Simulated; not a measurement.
Valence configurations of Rg (all share [Rn]). All-electron calculation, scalar-relativistic Kohn-Sham, SCAN, spin-polarised, spherical densities, finite nucleus; open shells are filled with parallel spins first (spin-orbit coupling, left out, can overturn this in heavy ions); meta-GGA in the generalised Kohn-Sham scheme; Fermi nuclear charge, rms radius 6.05 fm (estimated from 0.836 A^(1/3) + 0.57 fm). Program: a radial shooting solver on a logarithmic mesh with Libxc functionals. Energies are relative to 5f14 6d10 7s1; eigenvalues in eV for spin up.

valence,E (eV),moment (Bohr magnetons),e(5f),e(6d),e(7p),e(7s)
5f14 6d10 7s1,0.000,1,-63.497,-6.616,-,-8.761
5f14 6d9.5 7s1 7p0.5,2.938,2,-65.615,-8.429,-1.808,-10.150
5f14 6d9 7s1 7p1,6.127,3,-67.628,-10.111,-2.588,-11.347
5f14 6d10 7p1,8.361,1,-65.930,-8.977,-2.188,-
5f14 6d8 7s1.5 7p1.5,9.423,4,-70.669,-12.449,-3.245,-12.692
5f14 6d9 7s0.5 7p1.5,10.649,3,-68.685,-11.128,-3.146,-12.528
5f14 6d7.5 7s1 7p2.5,17.637,6,-73.558,-14.912,-4.350,-14.646
5f13.5 6d10 7s1 7p0.5,32.342,2,-68.900,-8.733,-1.777,-10.190
5f13 6d10 7s2,58.486,1,-72.006,-8.533,-,-9.281
5f13 6d10 7s1 7p1,66.724,3,-74.314,-10.815,-2.560,-11.488

A standard periodic table (an extrapolation for this element) lists [Rn] 5f14 6d10 7s1 as the ground configuration; this level of theory agrees among the configurations tried. The energies are those of spherical high-spin densities, not of single terms.

Cost: 10 timed runs behind this took 0.33 to 0.65 s of wall time each (median 0.36 s), on one thread (processor not recorded).
